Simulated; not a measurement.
Born–Oppenheimer molecular dynamics of AlFH5OSi (9 atoms, charge 1, multiplicity 1). It starts at the highest image of a converged band. Of that band: Neighbouring images differ by up to 1.2 eV, so the band resolves the path poorly. A vibrational analysis at the climbing image gives one clearly imaginary mode, 1304i cm⁻¹, and a faint second one (22i cm⁻¹) that may be numerical noise or a soft torsion: probably a first-order saddle point.

Level of theory: UKS BLYP-D4/6-31G.

```json
{"ensemble": "NVE (velocity Verlet)", "time step": "0.5 fs", "steps asked": "200", "starting velocities drawn for": "100 K", "seed": "11115"}
```

Frames 5 fs apart, positions in Å, forces in eV/Å.

Velocities at 10.0 fs (Å/ps):

```
F 0.89 0.27 -0.14
Al -1.59 -0.48 0.14
O -0.95 1.73 2.53
Si 0.66 -0.63 -0.74
H 2.57 0.26 5.98
H 12.61 0.91 -23.19
H 4.64 4.06 1.20
H 5.24 -4.66 -1.08
H -2.60 -2.71 -3.33
```

```xyz
9
Properties=species:S:1:pos:R:3:forces:R:3 time_fs=10.0 energy_less_start_eV=0.031 T=66
F -1.479 2.336 -1.050 -0.02 -0.15 0.36
Al -0.391 0.863 -0.910 -0.33 0.48 -0.01
O 0.071 -0.197 0.272 0.05 -0.21 -0.27
Si 0.665 -1.456 1.400 0.42 0.38 0.43
H -0.240 1.467 -2.547 0.04 0.03 -0.15
H -0.908 2.174 -2.208 0.26 -0.28 -0.16
H 2.074 -0.987 1.752 -0.29 -0.27 -0.23
H 0.573 -2.810 0.733 -0.02 0.24 0.02
H -0.227 -1.225 2.581 -0.12 -0.23 0.01
9
Properties=species:S:1:pos:R:3:forces:R:3 time_fs=15.0 energy_less_start_eV=-0.090 T=200
F -1.474 2.335 -1.048 0.22 -0.67 0.68
Al -0.401 0.864 -0.908 -0.95 1.12 0.42
O 0.066 -0.190 0.282 0.06 -0.18 -0.42
Si 0.670 -1.458 1.398 0.10 0.28 0.39
H -0.222 1.483 -2.559 0.18 0.12 -0.70
H -0.801 2.127 -2.337 0.46 -0.49 -0.20
H 2.062 -0.998 1.731 0.01 -0.12 -0.09
H 0.596 -2.802 0.730 -0.05 0.11 -0.07
H -0.253 -1.264 2.566 -0.04 -0.17 -0.01
9
Properties=species:S:1:pos:R:3:forces:R:3 time_fs=20.0 energy_less_start_eV=-0.430 T=575
F -1.466 2.326 -1.038 0.58 -1.19 0.66
Al -0.420 0.874 -0.903 -1.26 1.33 0.87
O 0.063 -0.185 0.286 0.05 -0.04 -0.52
Si 0.676 -1.457 1.399 -0.39 0.12 0.18
H -0.126 1.481 -2.737 0.77 -0.61 -0.76
H -0.628 2.017 -2.510 -0.19 0.45 -0.35
H 2.058 -1.036 1.692 0.42 0.12 0.13
H 0.608 -2.771 0.708 -0.06 -0.16 -0.21
H -0.286 -1.342 2.548 0.07 -0.02 -0.01
9
Properties=species:S:1:pos:R:3:forces:R:3 time_fs=25.0 energy_less_start_eV=-0.762 T=941
F -1.452 2.303 -1.020 0.39 -0.68 0.14
Al -0.449 0.896 -0.892 -0.59 0.63 0.65
O 0.060 -0.181 0.282 -0.01 0.14 -0.50
Si 0.680 -1.456 1.402 0.33 -0.18 -0.33
H 0.078 1.400 -3.039 -0.11 0.05 0.16
H -0.431 1.926 -2.771 0.32 -0.24 -0.32
H 2.123 -1.056 1.677 -0.41 -0.03 0.06
H 0.608 -2.764 0.646 0.00 0.19 0.04
H -0.306 -1.425 2.530 0.08 0.12 0.09
9
Properties=species:S:1:pos:R:3:forces:R:3 time_fs=30.0 energy_less_start_eV=-0.788 T=971
F -1.433 2.273 -0.999 -0.65 0.94 -0.27
Al -0.482 0.923 -0.875 0.75 -1.19 0.80
O 0.057 -0.175 0.271 -0.02 0.21 -0.32
Si 0.685 -1.455 1.402 -0.04 -0.20 -0.63
H 0.305 1.282 -3.335 -0.48 0.42 0.40
H -0.204 1.827 -3.081 0.49 -0.54 -0.22
H 2.116 -1.078 1.680 -0.17 0.09 0.12
H 0.606 -2.723 0.589 0.03 0.08 0.08
H -0.306 -1.480 2.530 0.11 0.19 0.04
9
Properties=species:S:1:pos:R:3:forces:R:3 time_fs=35.0 energy_less_start_eV=-0.621 T=787
F -1.423 2.254 -0.983 -1.65 2.45 -0.55
Al -0.509 0.940 -0.851 1.72 -2.52 0.77
O 0.054 -0.167 0.255 0.15 -0.12 0.15
Si 0.690 -1.456 1.397 -0.61 0.12 -0.66
H 0.509 1.170 -3.586 0.89 -1.09 -0.24
H 0.052 1.694 -3.400 -0.94 1.03 0.45
H 2.077 -1.077 1.713 0.39 0.24 0.16
H 0.610 -2.670 0.545 0.03 -0.28 -0.07
H -0.284 -1.493 2.539 0.03 0.16 -0.02
9
Properties=species:S:1:pos:R:3:forces:R:3 time_fs=40.0 energy_less_start_eV=-0.597 T=760
F -1.433 2.265 -0.972 -1.35 2.04 -0.54
Al -0.523 0.936 -0.821 1.05 -1.38 0.04
O 0.054 -0.160 0.242 0.55 -0.93 0.94
Si 0.691 -1.456 1.386 0.20 0.28 -0.62
H 0.751 0.997 -3.822 -0.75 0.87 0.31
H 0.259 1.608 -3.683 0.68 -0.90 -0.12
H 2.098 -1.030 1.775 -0.33 -0.05 -0.17
H 0.621 -2.668 0.495 0.07 0.00 0.19
H -0.256 -1.468 2.545 -0.12 0.07 -0.03
9
Properties=species:S:1:pos:R:3:forces:R:3 time_fs=45.0 energy_less_start_eV=-0.650 T=818
F -1.458 2.300 -0.969 -0.21 0.37 -0.33
Al -0.527 0.920 -0.790 -0.42 0.85 -0.65
O 0.061 -0.168 0.243 0.75 -1.34 1.24
Si 0.693 -1.454 1.370 0.08 0.22 -0.22
H 0.944 0.869 -4.019 0.04 -0.09 0.06
H 0.500 1.471 -3.962 -0.09 0.08 0.06
H 2.063 -0.988 1.802 -0.11 -0.08 -0.21
H 0.647 -2.673 0.486 0.06 0.03 0.22
H -0.251 -1.428 2.541 -0.10 -0.05 -0.16
9
Properties=species:S:1:pos:R:3:forces:R:3 time_fs=50.0 energy_less_start_eV=-0.614 T=779
F -1.487 2.340 -0.970 0.62 -0.88 -0.11
Al -0.535 0.911 -0.764 -1.00 1.62 -0.42
O 0.080 -0.193 0.261 0.17 -0.30 0.19
Si 0.695 -1.450 1.352 -0.23 -0.10 0.37
H 1.137 0.735 -4.208 0.49 -0.75 0.06
H 0.729 1.336 -4.221 -0.52 0.75 0.02
H 2.012 -0.960 1.786 0.54 0.08 0.02
H 0.686 -2.680 0.523 0.03 -0.28 -0.03
H -0.270 -1.398 2.503 -0.09 -0.14 -0.09
9
Properties=species:S:1:pos:R:3:forces:R:3 time_fs=55.0 energy_less_start_eV=-0.513 T=668
F -1.508 2.370 -0.972 0.93 -1.37 0.03
Al -0.550 0.916 -0.742 -0.78 1.17 0.23
O 0.100 -0.223 0.281 -0.76 1.36 -1.37
Si 0.696 -1.448 1.338 0.88 -0.88 0.97
H 1.347 0.565 -4.379 -0.71 1.14 -0.13
H 0.932 1.237 -4.477 0.69 -1.13 0.19
H 2.055 -0.925 1.764 -0.19 -0.21 -0.08
H 0.733 -2.737 0.562 0.00 0.07 0.08
H -0.311 -1.399 2.445 -0.05 -0.15 0.09
9
Properties=species:S:1:pos:R:3:forces:R:3 time_fs=60.0 energy_less_start_eV=-0.507 T=660
F -1.518 2.384 -0.974 0.87 -1.29 0.07
Al -0.573 0.931 -0.718 -0.49 0.69 0.48
O 0.109 -0.233 0.282 -1.06 1.86 -1.82
Si 0.705 -1.453 1.331 0.77 -1.24 1.15
H 1.516 0.456 -4.551 0.31 -0.57 0.17
H 1.170 1.078 -4.718 -0.33 0.57 -0.14
H 2.069 -0.931 1.729 -0.21 -0.15 0.05
H 0.779 -2.781 0.615 -0.04 0.21 0.00
H -0.359 -1.435 2.402 0.18 -0.09 0.04
9
Properties=species:S:1:pos:R:3:forces:R:3 time_fs=65.0 energy_less_start_eV=-0.595 T=757
F -1.517 2.381 -0.975 0.49 -0.73 0.01
Al -0.600 0.952 -0.690 -0.33 0.49 0.21
O 0.103 -0.217 0.257 -0.45 0.69 -0.81
Si 0.718 -1.467 1.334 -0.22 -0.56 0.54
H 1.700 0.322 -4.718 0.19 -0.39 0.16
H 1.389 0.945 -4.957 -0.20 0.40 -0.14
H 2.050 -0.965 1.708 0.40 0.21 0.28
H 0.815 -2.788 0.662 -0.05 -0.14 -0.34
H -0.370 -1.491 2.373 0.17 0.04 0.11
```

Of the whole run (100 fs, mean temperature of the second half 714 K): The conserved energy stayed within 0.096 meV per atom of its start (net change 0.033 meV per atom), so the integration is sound. The system heated up, since it started high on the potential surface and ran downhill. A run of 0.1 ps of so small a system gives no equilibrium averages. The orbitals stay closed-shell, which can raise the energy where a bond breaks towards radicals; this wasn't checked here. Limits of this set-up: no polarisation functions, the dipole of an ion depends on the origin.

Time of the run: 8.6 min on 1 thread of Arm Neoverse V2, with other jobs on the host, peak memory 0.12 GiB.
